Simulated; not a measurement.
`CC1=CB1` + `OB([SiH3])Cl` → `COB([SiH3])Cl` + `B1C=C1`  (substitution at a C–C bond)

Isolated molecules relaxed with PBE0-D4/def2-TZVP; ΔE leaves out vibrations. CBS: MP2 limit from def2 TZ/QZ plus the TZ coupled-cluster correction, frozen cores. This one scheme is used for every species. DFT in def2-TZVPP. B3LYP here is the variant with VWN-RPA as its local correlation; programs differ in this. One conformer a species, not always the lowest.

```csv
level,ΔE (kJ/mol),difference from CCSD(T)/CBS
PBE-D4,74.6,3.3
PBE0-D4,76.0,4.7
B2PLYP,70.9,-0.4
PBE,75.6,4.3
r2SCAN,74.4,3.1
PBE0,76.9,5.6
B3LYP,70.0,-1.3
HF/def2-TZVPP,67.1,-4.2
MP2/def2-TZVPP,76.0,4.7
CCSD(T)/def2-TZVPP,70.2,-1.1
HF/def2-QZVPP,66.7,-4.6
MP2/def2-QZVPP,76.5,5.2
SCS-MP2/def2-QZVPP,71.7,0.4
HF/CBS(def2),66.6,-4.7
MP2/CBS(def2),77.2,5.9
CCSD/CBS(def2),71.8,0.5
CCSD(T)/CBS,71.3,0
```

Largest T1 diagnostic among the species: 0.013.

In def2-TZVPP, CCSD(T) changes the Hartree–Fock value by +3.1 kJ/mol (the triples alone add −0.5 kJ/mol) and MP2 changes it by +8.9 kJ/mol.

CCSD(T)/CBS has its own doubt, a few kJ/mol and more with outer-core shells, so smaller differences from it don't rank the levels.

Wall-clock times of runs on species here (6 to 11 atoms): PBE-D4/def2-TZVPP single point (4 runs), 0.9 to 2.9 s each on 2 to 4 threads; CCSD(T)/def2-QZVPP single point, 4.5 min on 2 threads. They ran on Arm Neoverse V1 or Arm Neoverse V2. The hosts were shared, and the program was a development build.
